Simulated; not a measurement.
Consider the ligand exchange at a B–C bond: `BOC(F)B[SiH3]` + `C[SiH2]O` → `C[SiH2]OB[SiH3]` + `BOCF`.

Gas-phase electronic energies from the program, PBE0-D4/def2-TZVP geometries. CCSD(T)/CBS adds triple-zeta CCSD(T) − MP2 to the extrapolated MP2 energy (def2 sets, frozen cores). This one scheme is used for every species. Functionals use def2-TZVPP. B3LYP here is the variant with VWN-RPA as its local correlation; programs differ in this. Each species was taken in one conformer, which may not be the lowest.

| level | ΔE (kJ/mol) | difference from CCSD(T)/CBS |
| --- | --- | --- |
| r2SCAN-D4 | -153.6 | 0.1 |
| B3LYP-D4 | -158.2 | -4.5 |
| PBE | -151.1 | 2.6 |
| PBE0 | -154.4 | -0.7 |
| B3LYP | -159.1 | -5.4 |
| CCSD/def2-TZVPP | -156.8 | -3.1 |
| CCSD(T)/def2-TZVPP | -156.3 | -2.6 |
| MP2/def2-QZVPP | -157.3 | -3.6 |
| HF/CBS(def2) | -167.4 | -13.7 |
| CCSD/CBS(def2) | -154.2 | -0.5 |
| CCSD(T)/CBS | -153.7 | 0 |

Largest T1 diagnostic among the species: 0.014.

In def2-TZVPP, CCSD(T) changes the Hartree–Fock value by +9.7 kJ/mol (the triples alone add +0.5 kJ/mol) and MP2 changes it by +7.7 kJ/mol. From PBE to PBE0 (25 % exact exchange), in def2-TZVPP and without D4, ΔE moves by −3.3 kJ/mol.

CCSD(T)/CBS has its own doubt, a few kJ/mol and more with outer-core shells, so smaller differences from it don't rank the levels.

Wall-clock times of runs on species here (8 to 14 atoms): PBE0-D4/def2-TZVPP single point (4 runs), 2.1 to 4.2 s each; CCSD(T)/def2-TZVPP single point (4 runs), 48 s to 19 min each. They ran on 2 to 4 threads of Arm Neoverse V1 or Arm Neoverse V2 (where recorded). Some hosts were shared, so the times are rough. The program was a development build.
